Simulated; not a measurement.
Input (CCSD(T)/aug-cc-pVDZ):

Input:
```yaml
crystal:
  periodic: [false, false, false]
  atoms:
    - {symbol: Se, position_ang: [0.00065560, 0.02646256, -0.06067825]}
    - {symbol: H, position_ang: [-1.07638699, -0.86807534, 0.42835260]}
    - {symbol: H, position_ang: [1.06782330, -0.86656701, 0.45217774]}
    - {symbol: H, position_ang: [-0.01372686, 0.83491536, 1.18253017]}
basis:
  gaussian:
    orbitals: aug-cc-pVDZ
total_charge: 1
magnetization: {spin_polarized: false}
correlation: {method: ccsd_t, electrons: outside_noble_gas}
output: {forces: true}
```

Output:

```
Functional definition: HF
integrals: 0.04 GiB planned
658 factors; integrals over basis functions are off by at most 1.1e-3 eV
mean field: 0.16 GiB planned
mean field evaluation 1: about -65340.6704 eV, gradient 1.3e1 eV
mean field evaluation 2: about -65340.6822 eV, gradient 1.3e1 eV
mean field evaluation 4: about -65341.4120 eV, gradient 1.3e0 eV
mean field evaluation 8: about -65341.4258 eV, gradient 4.3e-4 eV
mean field evaluation 16: about -65341.4254 eV, gradient 2.2e-1 eV
mean field -65341.42582339 eV, -2401.2531090005 hartree, gradient 2.6e-6 eV, S^2 0.000000; 0 other end points of the search recorded, 0 dependent functions left out
14 core orbitals not correlated
reference -65341.42582339 eV, -2401.2531090005 hartree; 4, 4 occupied and 45, 45 virtual orbitals, 658 factors
densities: 0.13 GiB planned
second order -3.70642816 eV of doubles, -0.00000000 eV of singles
coupled cluster: 0.10 GiB planned
cycle   1  -4.22799463 eV  change   -5.2e-1 eV  update   5.3e-2
cycle   2  -4.41607758 eV  change   -1.9e-1 eV  update   1.9e-2
cycle   3  -4.42581243 eV  change   -9.7e-3 eV  update   4.5e-3
cycle   4  -4.42571264 eV  change    1.0e-4 eV  update   1.3e-3
cycle   5  -4.42546659 eV  change    2.5e-4 eV  update   4.0e-4
cycle   6  -4.42544996 eV  change    1.7e-5 eV  update   1.0e-4
cycle   7  -4.42545790 eV  change   -7.9e-6 eV  update   2.5e-5
cycle   8  -4.42545596 eV  change    1.9e-6 eV  update   6.0e-6
perturbative correction -0.11071090 eV, -0.0040685504 hartree
the calculation of the forces begins
Total energy: -65345.96199025 eV, -2401.4198100577 hartree
Atom 0 at     0.000656     0.026463    -0.060678 Å, force     0.001189     0.047978    -0.110013 eV/Å
Atom 1 at    -1.076387    -0.868075     0.428353 Å, force    -0.075798    -0.056070     0.018378 eV/Å
Atom 2 at     1.067823    -0.866567     0.452178 Å, force     0.075450    -0.055963     0.020059 eV/Å
Atom 3 at    -0.013727     0.834915     1.182530 Å, force    -0.000841     0.064055     0.071576 eV/Å
Dipole moment:    -0.003022    -0.121974     0.279685 e Å
```
